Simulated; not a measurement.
S2+, 14 electrons, occupied as [Ne] 3s2 3p2. All-electron calculation, scalar-relativistic Kohn-Sham, BLYP, spin-polarised, spherical densities, finite nucleus; open shells are filled with parallel spins first; Fermi nuclear charge, rms radius 3.2611 fm. Program: a radial shooting solver on a logarithmic mesh with Libxc functionals.

Normalised radial functions P(r) = r R(r), r in bohr:

r        2p down    3s up
0.01039   0.0134   0.1037
0.01171   0.0167   0.1142
0.01321   0.0210   0.1255
0.01489   0.0263   0.1374
0.01679   0.0328   0.1498
0.01893   0.0410   0.1626
0.02151   0.0518   0.1766
0.02426   0.0643   0.1895
0.02735   0.0797   0.2020
0.03083   0.0984   0.2136
0.03477   0.1212   0.2237
0.0392    0.1488   0.2316
0.0442    0.1818   0.2366
0.04983   0.2212   0.2378
0.05618   0.2678   0.2341
0.06335   0.3223   0.2245
0.07142   0.3854   0.2079
0.08053   0.4577   0.1833
0.0908    0.5394   0.1499
0.1024    0.6301   0.1072
0.1154    0.7290   0.0551
0.1301    0.8346  -0.0058
0.1467    0.9444  -0.0742
0.1654    1.0551  -0.1477
0.1865    1.1623  -0.2228
0.2103    1.2608  -0.2953
0.2371    1.3447  -0.3594
0.2674    1.4077  -0.4091
0.3015    1.4438  -0.4379
0.3399    1.4481  -0.4397
0.3832    1.4176  -0.4094
0.4321    1.3515  -0.3443
0.4872    1.2519  -0.2438
0.5493    1.1236  -0.1108
0.6193    0.9741   0.0481
0.6983    0.8130   0.2233
0.7873    0.6506   0.4022
0.8877    0.4971   0.5704
1.009     0.3525   0.7225
1.138     0.2407   0.8260
1.283     0.1543   0.8807
1.446     0.0921   0.8812
1.63      0.0508   0.8297
1.838     0.0256   0.7352
2.073     0.0117   0.6123
2.337     0.0048   0.4780
2.635     0.0017   0.3483
2.971     0.0005   0.2356
3.35      0.0001   0.1471
3.777     0.0000   0.0839
4.258     0.0000   0.0433
4.801     0.0000   0.0200
5.413     0.0000   0.0082
6.104     0.0000   0.0029

2p down: eigenvalue -181.90 eV, 0 radial nodes, <r> = 0.442 bohr, 90 % of the charge inside 0.736 bohr. 3s up: eigenvalue -40.205 eV, 2 radial nodes at r = 0.129, 0.598 bohr, <r> = 1.57 bohr, 90 % of the charge inside 2.34 bohr.

Time and hardware: the calculation behind this took 0.17 s on one thread (processor not recorded).
